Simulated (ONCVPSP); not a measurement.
**Scattering properties, ONCV potential for Gd (Z = 64)**

| Quantity | Value |
| --- | --- |
| Element | Gd |
| Generator | ONCVPSP 4.0.1 |
| Type | optimised norm-conserving Vanderbilt (ONCV) |
| Functional | LDA (Perdew-Wang 92) |
| Relativity | scalar-relativistic |
| Frozen core | [Kr] 4d10 4f7 |
| Valence charge | 11 |
| Reference configuration | 5s2 5p6 5d1 6s2 |
| Partial waves | 5s+6s: rc 2.25 bohr, ncon 4, nbas 7, qcut 6 1/bohr, 2 projectors; 5p: rc 1.65 bohr, ncon 4, nbas 7, qcut 5.5 1/bohr, 3 projectors, debl 1.2 Ha; 5d: rc 2.60 bohr, ncon 4, nbas 8, qcut 4.1 1/bohr, 2 projectors, debl 1.8 Ha |
| Local potential | polynomial inside 1.05 bohr (lpopt 4, dvloc0 0 Ha) |
| Core correction | Teter function, fcfact 4, rcfact 1.3 |

The phase is arctan(r·R′/R) of the radial function R(r), unwrapped; energies in Ha, scanned from -3 to 5 Ha. A pole is an energy at which the radial function vanishes at the test radius. The pseudo phase is shifted by a multiple of π to meet the all-electron one at the reference energy, and phase errors are pseudo minus all-electron; the curves can meet again beyond the range given. Levels narrower than the energy grid can be missing from the lists of poles.

```json
{"channel": "s", "radius (bohr)": "2.29", "reference energy (Ha)": "-0.16", "poles, all-electron": "-1.66, 3.29", "poles, pseudo": "-1.66, 0.42, 3.31", "unbroken range about the reference energy with phases within 0.05 rad": "below 0.4", "phase error 1 Ha above the reference energy (rad)": "-3.133"}
{"channel": "p", "radius (bohr)": "1.67", "reference energy (Ha)": "-1.01", "poles, all-electron": "0.92", "poles, pseudo": "0.92", "unbroken range about the reference energy with phases within 0.05 rad": "the whole range", "phase error 1 Ha above the reference energy (rad)": "-0.000"}
{"channel": "d", "radius (bohr)": "2.64", "reference energy (Ha)": "-0.10", "poles, all-electron": "0.46, 3.98", "poles, pseudo": "0.46, 4.05", "unbroken range about the reference energy with phases within 0.05 rad": "the whole range", "phase error 1 Ha above the reference energy (rad)": "+0.000"}
```

Note: ghosts flagged at negative energy: d at -801.6 eV; GHOST(+) flagged for s at 11.6 eV, p at 256.6 eV. A true bound ghost makes a file unfit for plane-wave use.

Phases in the s channel:

```
E (Ha)  all-electron  pseudo
 -2.98         1.259   1.259
 -2.54         1.140   1.140
 -2.10         0.234   0.234
 -1.66        -1.567  -1.567
 -1.22        -1.762  -1.762
 -0.78        -1.891  -1.891
 -0.34        -2.077  -2.077
  0.10        -2.510  -2.511
  0.54        -3.530  -6.644
  0.98        -4.195  -7.330
  1.42        -4.434  -7.572
  1.86        -4.548  -7.688
  2.30        -4.617  -7.756
  2.74        -4.665  -7.805
  3.18        -4.703  -7.843
  3.62        -4.738  -7.878
  4.06        -4.772  -7.913
  4.50        -4.812  -7.954
  4.94        -4.864  -8.009
```

Cost: the ONCVPSP run behind this took 7.2 s on one thread (processor not recorded).
